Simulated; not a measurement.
Program: an electronic-structure code. Geometries: PBE0-D4/def2-TZVP. ΔE: electronic, gas phase. CCSD(T)/CBS is the MP2 limit (def2-TZVPP, def2-QZVPP) plus CCSD(T) − MP2 in def2-TZVPP, frozen cores. Functionals use def2-TZVPP. B3LYP here is the variant with VWN-RPA as its local correlation; programs differ in this. One conformer a species, not always the lowest.

Consider the formal exchange of groups at the Si–C bond: `O[SiH2]C#C[SiH3]` + `COCF` → `O[SiH2]OCF` + `CC#C[SiH3]`.

```csv
level,ΔE (kcal/mol),difference from CCSD(T)/CBS
PBE-D4,-30.0,1.2
r2SCAN-D4,-31.6,-0.4
B3LYP-D4,-31.3,-0.1
B2PLYP,-31.4,-0.2
PBE,-29.9,1.3
r2SCAN,-31.6,-0.4
PBE0,-31.2,0.0
B3LYP,-31.2,0.0
SCS-MP2/def2-TZVPP,-31.2,0.0
CCSD/def2-TZVPP,-31.2,0.0
CCSD(T)/def2-TZVPP,-30.7,0.5
HF/def2-QZVPP,-32.6,-1.4
MP2/def2-QZVPP,-32.5,-1.3
HF/CBS(def2),-32.7,-1.5
MP2/CBS(def2),-32.6,-1.4
CCSD/CBS(def2),-31.8,-0.6
CCSD(T)/CBS,-31.2,0
```

Largest T1 diagnostic among the species: 0.012.

From PBE to PBE0 (25 % exact exchange), in def2-TZVPP and without D4, ΔE moves by −1.3 kcal/mol.

CCSD(T)/CBS has its own doubt, a few kJ/mol and more with outer-core shells, so smaller differences from it don't rank the levels.

Wall-clock times of runs on species here (9 to 11 atoms): PBE-D4/def2-TZVPP single point (4 runs), 1.3 to 3.4 s each; PBE0-D4/def2-TZVP vibrational analysis (3 runs), 52 s to 2.7 min each. They ran on 2 to 4 threads of Arm Neoverse N1 or Arm Neoverse V1. The hosts were shared, so the times are rough. The program was a development build.
